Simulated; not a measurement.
Consider the atomization: `C[S][Zn][OH]` → C• + 4 H• + O• + S• + Zn (atom).

Isolated molecules relaxed with PBE0-D4/def2-TZVP; ΔE leaves out vibrations. CCSD(T)/CBS adds triple-zeta CCSD(T) − MP2 to the extrapolated MP2 energy (def2 sets, frozen cores). This one scheme is used for every species, atoms too. Functionals use def2-TZVPP. No spin–orbit coupling; open shells (•) take unrestricted orbitals. Spin–orbit coupling would lower the free atoms: a little for C, O, S. Scalar relativity is left out up to krypton. Each species was taken in one conformer, which may not be the lowest.

```csv
level,ΔE (kcal/mol)
B2PLYP,604.0
HF/def2-QZVPP,430.9
HF/CBS(def2),431.2
CCSD/CBS(def2),605.6
```

What does CCSD(T)/CBS give? (Estimate.)

The program gave: +616.3 kcal/mol. The listed levels differ from it by -12.3, -185.4, -185.1, -10.7 kcal/mol.

Largest T1 diagnostic among the species: 0.017.

In def2-TZVPP, CCSD(T) changes the Hartree–Fock value by +167.5 kcal/mol (the triples alone add +10.7 kcal/mol) and MP2 changes it by +183.4 kcal/mol; breaking electron pairs costs correlation energy, which Hartree–Fock lacks. The D4 term adds +5.4 kcal/mol with B3LYP and +2.8 kcal/mol with PBE0; it sums over pairs of atoms, weighted by their polarisabilities, and B3LYP, whose exchange is more repulsive, gets the larger term. From PBE to PBE0 (25 % exact exchange), in def2-TZVPP and without D4, ΔE moves by −12.2 kcal/mol: exact exchange takes away binding that semilocal exchange gives to molecules.

B3LYP here is the variant with VWN-RPA as its local correlation; programs differ in this.

For atomizations the MP2-based limit and the directly extrapolated one differ by several kJ/mol either way, and by 10 to 25 for some Ge, Se and Sn compounds, so smaller differences from it don't rank the levels.

Wall-clock times of runs on species here (8 atoms): PBE0-D4/def2-TZVPP single point, 1.9 s; PBE0-D4/def2-TZVP relaxation, 35 s. They ran on 4 threads of Intel Xeon Platinum 8488C. The hosts were shared, so the times are rough. The program was a development build.
